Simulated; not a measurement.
Geometry optimisation, DFT PBEsol, scalar-relativistic, plane waves, PAW.

The input (input.yaml):

```yaml
accuracy: low
crystal:
  lattice:
    - [0.0, 5.43, 5.43]
    - [5.43, 0.0, 5.43]
    - [5.43, 5.43, 0.0]
  atoms:
    - { symbol: Si, position: [0.0, 0.0, 0.0] }
    - { symbol: Si, position: [0.125, 0.125, 0.125] }
    - { symbol: Si, position: [0.0, 0.0, 0.5] }
    - { symbol: Si, position: [0.125, 0.125, 0.625] }
    - { symbol: Si, position: [0.0, 0.5, 0.0] }
    - { symbol: Si, position: [0.125, 0.625, 0.125] }
    - { symbol: Si, position: [0.0, 0.5, 0.5] }
    - { symbol: Si, position: [0.125, 0.625, 0.625] }
    - { symbol: Si, position: [0.5, 0.0, 0.0] }
    - { symbol: Si, position: [0.625, 0.125, 0.125] }
    - { symbol: Si, position: [0.5, 0.0, 0.5] }
    - { symbol: Si, position: [0.625, 0.125, 0.625] }
    - { symbol: Si, position: [0.5, 0.5, 0.0] }
    - { symbol: Si, position: [0.625, 0.625, 0.125] }
    - { symbol: Si, position: [0.5, 0.5, 0.5] }
    - { symbol: Si, position: [0.625, 0.625, 0.625] }
    - { symbol: F, position: [0.5622478, 0.8111695, 0.8147082], spin: 1.0 }
magnetization:
  spin_polarized: true
basis:
  ecutwfc: 420.0
kpoints:
  mp_grid: { grid: [2, 2, 2] }
hamiltonian:
  xc: pbesol
  pseudopotentials: { kind: paw, paw: { folder: soft_1 } }
scf:
  occupations: { method: fermi_dirac, width: 0.02 }
  lower_state_search: "off"
relax:
  f_tol: 0.08
  max_steps: 25
  adjacent_minimum: "off"
```

Launched with:

```bash
$ dft run input.yaml --threads 1 --pin off --max-ram 3072MiB --backend cpu --events-out ev --progress --plain --runs-dir out
```

Task: Where does it end, and by what steps?

Result: It converged. The force dipped under the threshold on the way, but the program's further checks kept it going. Limits of this set-up: coarse k mesh, PAW files made for another functional, low accuracy level. After 16 steps the energy has fallen by 0.669 eV; F17 moved furthest, 1.05 Å. Joined: Si13–F17 (2.24 → 1.86 Å).

| step | energy less start (eV) | largest force component (eV/Å) | accepted |
| --- | --- | --- | --- |
| 0 | 0.0000 | 0.734 | yes |
| 1 | -0.1137 | 0.243 | yes |
| 2 | -0.1327 | 0.047 | yes |
| 3 | -0.1344 | 0.061 | yes |
| 4 | -0.1420 | 0.099 | yes |
| 5 | -0.2125 | 0.259 | yes |
| 6 | -0.3281 | 0.355 | yes |
| 7 | -0.4812 | 0.351 | yes |
| 8 | -0.5761 | 0.155 | yes |
| 9 | -0.5585 | 0.402 | no |
| 10 | -0.5985 | 0.124 | yes |
| 11 | -0.6139 | 0.198 | yes |
| 12 | -0.6227 | 0.242 | yes |
| 13 | -0.6433 | 0.210 | yes |
| 14 | -0.5173 | 1.282 | no |
| 15 | -0.6655 | 0.101 | yes |
| 16 | -0.6685 | 0.010 | yes |

```xyz
17
Lattice="0.0000 5.4300 5.4300 5.4300 0.0000 5.4300 5.4300 5.4300 0.0000" Properties=species:S:1:pos:R:3
Si 0.001 0.000 0.002
Si 1.300 1.413 1.382
Si 2.667 2.763 0.033
Si 4.018 4.130 1.382
Si 2.655 0.068 2.727
Si 4.062 1.369 4.040
Si 5.363 2.775 2.727
Si 6.738 4.123 4.102
Si -0.001 2.795 2.793
Si 1.414 4.019 4.206
Si 2.637 5.432 2.792
Si 4.016 6.845 4.094
Si 2.831 2.600 5.624
Si 4.060 4.187 6.854
Si 5.362 5.499 5.449
Si 6.674 6.801 6.853
F 9.333 6.958 6.698
```

Whether the end is a true minimum wasn't checked by a vibrational analysis.

Time of the run: 5.3 min on 1 thread of Arm Neoverse V1 (shared host), peak memory 0.67 GiB.
